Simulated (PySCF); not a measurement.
# Vertical ionisation of several complexes

Computed with PySCF 2.14.0, BP86, def2-SVP on the ligands and scalar-relativistic core potentials on the metal (def2; Stuttgart 1997 for actinides; CRENBL for Ra), no spin-orbit coupling, vacuum. One electron is taken off at the relaxed geometry; the lower of the one or two spin states computed is given. Charges are Mulliken's.

```
 compound    state  point group  M–first ligand (Å)  ionisation energy (eV)  −ε(HOMO) (eV)  state after  change of charge on M (e)  spin on M after (e)
    BiBr3  singlet          C3v               2.642                    9.74           7.10      doublet                       0.15                 0.01
Tl(CH3)I2  singlet           Cs               2.240                    8.80           6.22      doublet                       0.08                 0.00
PtH2(CO)2  singlet          C2v               1.618                   10.20           6.88      doublet                       0.42                 0.71
     TlI3  singlet          D3h               2.766                    9.07           6.77      doublet                       0.04                -0.05
ThO2(N2)5  singlet           Cs               1.934                    7.25           4.61      doublet                       0.57                 0.32
```

**Question.** What follows for compound Tl(CCH)3, state singlet, point group D3h, M–first ligand (Å) 2.134?

**Answer.** ionisation energy (eV): 9.32, −ε(HOMO) (eV): 6.91, state after: doublet, change of charge on M (e): 0.18, spin on M after (e): -0.02.

One start shape was tried for each compound. Distances are means of the shortest metal–ligand contacts. Small gap, closed shell not tested for a spin-broken solution: ThO2(N2)5. Open shells may have lower solutions than those found. Not shown here to be minima: ThO2(N2)5. Where the spin on M lies well between 0 and 1 the hole is shared, which such functionals overdo.

Cost: 18 timed runs behind this (inputs of 4 to 13 atoms) needed 3.1 s to 3.8 min of wall time each (median 30 s), on 2 to 4 threads of various AMD EPYC, Arm Neoverse and Intel Xeon processors. The hosts were shared with other jobs.
